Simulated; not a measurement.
The numbers below are computed, except where a source is named.
Ac2+, configuration [Rn] 7s1. Level of theory: scalar-relativistic Kohn-Sham, LDA (Slater exchange, VWN5 correlation), spin-unpolarised, spherical densities, finite nucleus; Fermi nuclear charge, rms radius 5.6697 fm; hard spherical wall at 3.5 bohr (a radial shooting solver on a logarithmic mesh with Libxc functionals).

Unscreened Slater integrals over Kohn-Sham orbitals (eV). Empty in this configuration: 6d.

F0(7s,7s): 11.074
F0(7s,6p): 11.897
G1(7s,6p): 1.9220
F0(7s,6s): 12.485
G0(7s,6s): 1.1673
F0(7s,5d): 14.039
G2(7s,5d): 1.3741
F0(7s,6d): 11.296
G2(7s,6d): 3.3790
F0(6p,6p): 13.377
F2(6p,6p): 7.5660
F0(6p,6s): 14.223
G1(6p,6s): 9.2294
F0(6p,5d): 15.969
F2(6p,5d): 5.5707
G1(6p,5d): 1.7993
G3(6p,5d): 1.6867
F0(6p,6d): 12.385
F2(6p,6d): 6.7885
G1(6p,6d): 7.6616
G3(6p,6d): 5.0861
F0(6s,6s): 15.418
F0(6s,5d): 18.055
G2(6s,5d): 3.3071
F0(6s,6d): 12.930
G2(6s,6d): 4.4355
F0(5d,5d): 25.351
F2(5d,5d): 13.421
F4(5d,5d): 9.1043
F0(5d,6d): 14.199
F2(5d,6d): 4.2157
F4(5d,6d): 2.0475
G0(5d,6d): 0.92948
G2(5d,6d): 1.2362
G4(5d,6d): 1.0620
F0(6d,6d): 11.722
F2(6d,6d): 6.7865
F4(6d,6d): 4.8568

Time and hardware: the run behind this took 0.14 s of wall time on one thread (processor not recorded).
